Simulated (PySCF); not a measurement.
Unknown compound

The spectra below were simulated for a compound C$_{7}$H$_{10}$OSi.

¹H NMR (400 MHz, computed): δ 7.24 (m, 2H), 6.25 (d, 2H), 3.99 (m, 2H), 3.77 (s, 2H), 1.23 (m, 2H).

¹³C{¹H} NMR (computed): δ 155.8 (CH), 136.0 (CH), 73.3 (CH2), 58.0 (CH2), 14.4 (CH2).

Single conformer, non-relativistic, no solvent, fast rotation and ring inversion assumed for equivalent nuclei. GFN2-xTB structure; PBE0/pcSseg-1 with gauge-including orbitals; PySCF 2.14.

Referencing at the same level of theory: TMS for ¹H (31.72 ppm), ¹³C (186.93 ppm).

**Question.** Which candidate is it?
A. C1=C[Si]2(C=C1)CCOC2
B. CC#C[C@@H]1C[C@]1([SiH3])C=O
C. C=COC1=CC(=C)[Si@H]1C

**Answer.** A. 

- Rings plus π bonds: 4 (2 rings in the answer).
- 5 carbon signals for 7 carbons: some carbons are equivalent by symmetry or fast rotation.
- Carbon types of the structure: 4 × CH, 3 × CH2, which accounts for all hydrogens.
- δC 155.8, 136.0: alkene CH; the olefinic region.
- δC 73.3: sp3 CH2 bonded to O; deshielded by the electronegative neighbour.
- δC 58.0: sp3 CH2 bonded to O and Si; deshielded by the electronegative neighbour.
- δH 7.24, 6.25: hydrogen on an alkene CH; olefinic region.
- δH 3.99: hydrogen on an sp3 CH2 bonded to O; its carbon carries O, hence the downfield position.

The others: CC#C[C@@H]1C[C@]1([SiH3])C=O would give 7 carbon signals, not 5; C=COC1=CC(=C)[Si@H]1C would give 7 carbon signals, not 5.

Shifts are as computed. Against solution values, carbons near 30 ppm lie about +3 ppm off and those near 130 ppm about +5 ppm. Of 1309 compounds with measured shifts, 239 miss one by over three times the rms of a fit or turn the order of signals round; such compounds aren't used in these exercises. Multiplicities follow the n + 1 count of equivalent neighbours, as no J values were calculated; m marks all less simple cases, F and P coupling included.

Timing: 3 timed runs behind this (PBE0/pcSseg-1 NMR shielding; inputs of 19 atoms) took 34 to 94 s of wall time each, on one thread of Arm Neoverse N1 or Arm Neoverse V2. The hosts were shared with other jobs.
